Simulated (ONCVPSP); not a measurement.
# Scattering properties, ONCV potential for mendelevium (Md)

mendelevium, optimised norm-conserving Vanderbilt (ONCV), made with ONCVPSP 4.0.1 (PBE, scalar-relativistic). Core [Xe] 4f14 5d10, reference 5f13 6s2 6p6 7s2. Waves: 6s+7s: rc 2.00 bohr, ncon 4, nbas 7, qcut 6.4 1/bohr, 3 projectors, debl 3.1 Ha; 6p: rc 1.50 bohr, ncon 4, nbas 8, qcut 5.3 1/bohr, 2 projectors, debl 4 Ha; d scattering state at 0.02 Ha: rc 1.80 bohr, ncon 4, nbas 9, qcut 4.6 1/bohr, 3 projectors, debl 3.5 Ha; 5f: rc 1.05 bohr, ncon 4, nbas 8, qcut 9.4 1/bohr, 2 projectors, debl 1.3 Ha. Local part: polynomial inside 1.00 bohr (lpopt 4, dvloc0 1 Ha). Core correction: Teter function, fcfact 3, rcfact 1.15.

In the d channel the program set the typed energies aside and used 0.050, 3.550, 7.050 Ha.

The phase is arctan(r·R′/R) of the radial function R(r), unwrapped; energies in Ha, scanned from -4 to 5 Ha. A pole is an energy at which the radial function vanishes at the test radius. The pseudo phase is shifted by a multiple of π to meet the all-electron one at the reference energy, and phase errors are pseudo minus all-electron; the curves can meet again beyond the range given. Levels narrower than the energy grid can be missing from the lists of poles.

| channel | radius (bohr) | reference energy (Ha) | poles, all-electron | poles, pseudo | unbroken range about the reference energy with phases within 0.05 rad | phase error 1 Ha above the reference energy (rad) |
| --- | --- | --- | --- | --- | --- | --- |
| s | 2.02 | -0.15 | -2.01, 4.75 | -2.01, 4.75 | the whole range | +0.000 |
| p | 1.52 | -0.93 | 2.46 | 2.46 | the whole range | -0.000 |
| d | 1.83 | 0.05 | 2.97 | 2.97 | the whole range | -0.000 |
| f | 1.07 | -0.20 | 3.33 | 3.33 | the whole range | -0.000 |

Note: no bound ghost flagged; GHOST(+) flagged for s at 20.4 eV, p at 141.7 eV, d at 273.9 eV.

Phases in the s channel:

| E (Ha) | all-electron | pseudo |
| --- | --- | --- |
| -3.98 | 1.276 | 1.276 |
| -3.74 | 1.247 | 1.247 |
| -3.50 | 1.205 | 1.205 |
| -3.26 | 1.138 | 1.138 |
| -3.02 | 1.010 | 1.010 |
| -2.78 | 0.660 | 0.660 |
| -2.54 | -0.547 | -0.547 |
| -2.30 | -1.322 | -1.322 |
| -2.06 | -1.543 | -1.543 |
| -1.82 | -1.645 | -1.645 |
| -1.58 | -1.711 | -1.711 |
| -1.34 | -1.763 | -1.763 |
| -1.10 | -1.812 | -1.812 |
| -0.86 | -1.862 | -1.862 |
| -0.62 | -1.920 | -1.920 |
| -0.38 | -1.991 | -1.991 |
| -0.14 | -2.087 | -2.087 |
| 0.10 | -2.224 | -2.224 |
| 0.34 | -2.436 | -2.436 |
| 0.58 | -2.770 | -2.770 |
| 0.82 | -3.232 | -3.232 |
| 1.06 | -3.680 | -3.680 |
| 1.30 | -3.993 | -3.993 |
| 1.54 | -4.189 | -4.189 |
| 1.78 | -4.315 | -4.315 |
| 2.02 | -4.402 | -4.402 |
| 2.26 | -4.464 | -4.464 |
| 2.50 | -4.512 | -4.512 |
| 2.74 | -4.549 | -4.549 |
| 2.98 | -4.580 | -4.580 |
| 3.22 | -4.605 | -4.605 |
| 3.46 | -4.627 | -4.627 |
| 3.70 | -4.646 | -4.646 |
| 3.94 | -4.663 | -4.663 |
| 4.18 | -4.679 | -4.679 |
| 4.42 | -4.694 | -4.694 |
| 4.66 | -4.707 | -4.707 |
| 4.90 | -4.720 | -4.720 |

Time and hardware: the ONCVPSP run behind this took 6.6 s (wall time) on one thread (processor not recorded).
